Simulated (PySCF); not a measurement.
Isomers of C4H5ClO2.

All values: PBE0/pcSseg-1 (PySCF) at GFN2-xTB geometries, gas phase, one conformer each.

Problem. Rank by the highest Hirshfeld charge on any atom, highest value first.
A. `[O:1]=[C:2]([OH:3])/[CH:4]=[CH:5]/[CH2:6][Cl:7]` with O1–C2–O3–H 0°, O1–C2–C4–C5 -1°, C4–C5–C6–Cl7 115°
B. `[CH2:1]=[C:2]([O:3][CH3:4])[C:5](=[O:6])[Cl:7]` with C1–C2–O3–C4 0°, C1–C2–C5–O6 0°
C. `[CH3:1][O:2][C@H:3]1[O:4][CH:5]=[C:6]1[Cl:7]` with C1–O2–C3–O4 74°
D. `[CH3:1][O:2]/[CH:3]=[CH:4]\[C:5](=[O:6])[Cl:7]` with C1–O2–C3–C4 178°, C3–C4–C5–O6 179°

Solution. A (+0.204 e), B (+0.166 e), D (+0.155 e), C (+0.103 e).

Problem. Rank by the highest IAO charge on any atom, highest value first.
A. `[CH3:1][O:2][C@H:3]1[O:4][CH:5]=[C:6]1[Cl:7]` with C1–O2–C3–O4 74°
B. `[CH2:1]=[C:2]([O:3][CH3:4])[C:5](=[O:6])[Cl:7]` with C1–C2–O3–C4 0°, C1–C2–C5–O6 0°
C. `[O:1]=[C:2]([OH:3])/[CH:4]=[CH:5]/[CH2:6][Cl:7]` with O1–C2–O3–H 0°, O1–C2–C4–C5 -1°, C4–C5–C6–Cl7 115°

Solution. C (+0.524 e), B (+0.342 e), A (+0.277 e).

Problem. Rank by the lowest Hirshfeld charge on any atom, highest value first.
A. `[CH3:1][O:2]/[CH:3]=[CH:4]\[C:5](=[O:6])[Cl:7]` with C1–O2–C3–C4 178°, C3–C4–C5–O6 179°
B. `[CH3:1][O:2][C@H:3]1[O:4][CH:5]=[C:6]1[Cl:7]` with C1–O2–C3–O4 74°
C. `[O:1]=[C:2]1[O:3][CH2:4][C@@H:5]1[CH2:6][Cl:7]` with C4–C5–C6–Cl7 73°
D. `[CH2:1]=[C:2]([O:3][CH3:4])[C:5](=[O:6])[Cl:7]` with C1–C2–O3–C4 0°, C1–C2–C5–O6 0°
E. `[O:1]=[C:2]([OH:3])/[CH:4]=[CH:5]/[CH2:6][Cl:7]` with O1–C2–O3–H 0°, O1–C2–C4–C5 -1°, C4–C5–C6–Cl7 115°

Solution. B (-0.156 e), D (-0.199 e), A (-0.226 e), C (-0.251 e), E (-0.272 e).

All values together:

| SMILES | μ (D) | HOMO (eV) | LUMO (eV) | lowest IAO charge (e) | highest IAO charge (e) | lowest Hirshfeld charge (e) | highest Hirshfeld charge (e) |
| --- | --- | --- | --- | --- | --- | --- | --- |
| O=C1OC[C@@H]1CCl | 2.30 | -8.34 | -0.42 | -0.408 (O) | +0.533 (C) | -0.251 (O) | +0.208 (C) |
| O=C(O)/C=C/CCl | 2.48 | -8.32 | -1.83 | -0.480 (O) | +0.524 (C) | -0.272 (O) | +0.204 (C) |
| CO/C=C\C(=O)Cl | 6.41 | -7.59 | -1.67 | -0.378 (O) | +0.350 (C) | -0.226 (O) | +0.155 (C) |
| C=C(OC)C(=O)Cl | 4.32 | -7.58 | -2.01 | -0.359 (C) | +0.342 (C) | -0.199 (O) | +0.166 (C) |
| CO[C@H]1OC=C1Cl | 1.61 | -6.52 | -0.06 | -0.398 (O) | +0.277 (C) | -0.156 (O) | +0.103 (C) |

Conformers: `[O:1]=[C:2]1[O:3][CH2:4][C@@H:5]1[CH2:6][Cl:7]` with C4–C5–C6–Cl7 73°; `[O:1]=[C:2]([OH:3])/[CH:4]=[CH:5]/[CH2:6][Cl:7]` with O1–C2–O3–H 0°, O1–C2–C4–C5 -1°, C4–C5–C6–Cl7 115°; `[CH3:1][O:2]/[CH:3]=[CH:4]\[C:5](=[O:6])[Cl:7]` with C1–O2–C3–C4 178°, C3–C4–C5–O6 179°; `[CH2:1]=[C:2]([O:3][CH3:4])[C:5](=[O:6])[Cl:7]` with C1–C2–O3–C4 0°, C1–C2–C5–O6 0°; `[CH3:1][O:2][C@H:3]1[O:4][CH:5]=[C:6]1[Cl:7]` with C1–O2–C3–O4 74°.

Time and hardware: 5 timed runs behind this (PBE0/pcSseg-1 NMR shielding; inputs of 12 atoms) took 15 to 61 s of wall time each (median 25 s), on one thread of Arm Neoverse V1 or Arm Neoverse V2 (where recorded). Some hosts were shared, so the times are rough.
